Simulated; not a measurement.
`[SiH3]CC[SiH3]`, relaxed with RKS PBE0-D4/def2-TZVP in the Gaussian-basis code of the program from a PBE-D4/def2-SVP geometry. The force threshold is 0.005 eV/Å; the program also tests the step.

Charge 0, multiplicity 1.

Start:

```xyz
14

Si    1.607   -0.449    1.002
C     0.013    0.592    0.988
C    -0.583    0.910   -0.397
Si   -1.219   -0.575   -1.404
H     1.356   -1.865    0.554
H     2.170   -0.486    2.399
H     2.635    0.163    0.084
H    -0.733    0.064    1.624
H     0.250    1.534    1.531
H     0.160    1.445   -1.030
H    -1.443    1.609   -0.295
H    -1.942   -0.078   -2.628
H    -2.176   -1.394   -0.576
H    -0.094   -1.471   -1.851
```

| step | energy (eV) | largest force (eV/Å) | largest move (Å) |
| --- | --- | --- | --- |
| 1 | -17984.1196 | 0.533 | 0.000 |
| 2 | -17984.1650 | 0.162 | 0.032 |
| 3 | -17984.1692 | 0.038 | 0.013 |
| 4 | -17984.1693 | 0.017 | 0.004 |
| 5 | -17984.1693 | 0.007 | 0.002 |
| 6 | -17984.1693 | 0.004 | 0.003 |

End:

```xyz
14

Si    1.585   -0.442    0.989
C     0.008    0.581    0.983
C    -0.571    0.905   -0.399
Si   -1.203   -0.567   -1.386
H     1.334   -1.839    0.545
H     2.151   -0.483    2.365
H     2.592    0.164    0.075
H    -0.734    0.056    1.596
H     0.232    1.510    1.521
H     0.173    1.424   -1.014
H    -1.412    1.601   -0.300
H    -1.926   -0.087   -2.594
H    -2.139   -1.375   -0.556
H    -0.090   -1.450   -1.826
```

It took 15 s on 2 threads of an AMD EPYC 7R13 on a shared host and a share of an NVIDIA H100 80 GB, with 0.84 GiB of host memory at the peak.
